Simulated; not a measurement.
Reactions of C$_{2}$H$_{8}$NSb (`CC[NH][SbH2]`).

Isolated molecules relaxed with PBE0-D4/def2-TZVP; ΔE leaves out vibrations. CCSD(T)/CBS adds triple-zeta CCSD(T) − MP2 to the extrapolated MP2 energy (def2 sets, frozen cores). This one scheme is used for every species. DFT in def2-TZVPP. Elements past krypton have def2 core potentials. For Ga, Sb, Ti outer-core shells are correlated without core-valence functions, which leaves a few kJ/mol of doubt a bond. Scalar relativity is left out up to krypton. Each species was taken in one conformer, which may not be the lowest.

| reaction | B2PLYP (eV) | ωB97M-V (eV) | PBE-D4 (eV) | CCSD(T)/CBS(def2) (eV) |
| --- | --- | --- | --- | --- |
| `CC[NH][SbH2]` + `CNC` → `C[N](C)[SbH2]` + `CCN` | 0.18 | 0.18 | 0.14 | 0.13 |
| `CC[NH][SbH2]` + `N[SiH](O)Cl` → `N[Si](O)(Cl)[SbH2]` + `CCN` | -0.43 | -0.48 | -0.60 | -0.47 |
| `CC[NH][SbH2]` + `CC(=N)O` → `C/C(O)=[N]\[SbH2]` + `CCN` | 0.04 | 0.05 | 0.00 | 0.04 |
| `CC[NH][SbH2]` + `OB(Cl)Cl` → `CCOB(Cl)Cl` + `[NH2][SbH2]` | 0.07 | 0.07 | 0.09 | 0.10 |
| `CC[NH][SbH2]` + `N[SiH3]` → `[SiH3][NH][SbH2]` + `CCN` | -0.06 | -0.07 | -0.06 | -0.06 |
| `CC[NH][SbH2]` + `[OH][GaH2]` → `[GaH2][O][SbH2]` + `CCN` | -0.23 | -0.20 | -0.18 | -0.19 |
| `CC[NH][SbH2]` + `N[SiH](O)F` → `N[SiH](F)[O][SbH2]` + `CCN` | -0.29 | -0.30 | -0.28 | -0.27 |
| `CC[NH][SbH2]` + `[OH][Ti]([F])([F])[F]` → `CC[O][Ti]([F])([F])[F]` + `[NH2][SbH2]` | -0.12 | -0.04 | -0.07 | -0.05 |

Largest T1 diagnostic: 0.023, for `[OH][Ti]([F])([F])[F]`.

Wall times of runs on species here (5 to 12 atoms): PBE-D4/def2-TZVPP single point (19 runs), 0.65 to 13 s each on 2 to 4 threads, plus one NVIDIA H100 GPU for one of the runs; PBE0-D4/def2-TZVP vibrational analysis (17 runs), 15 s to 7.9 min each on 2 to 4 threads, plus one NVIDIA H100 GPU for one of the runs. They ran on various AMD EPYC, Arm Neoverse and Intel Xeon processors (where recorded). Some hosts and some GPUs were shared, so the times are rough. The program was a development build.
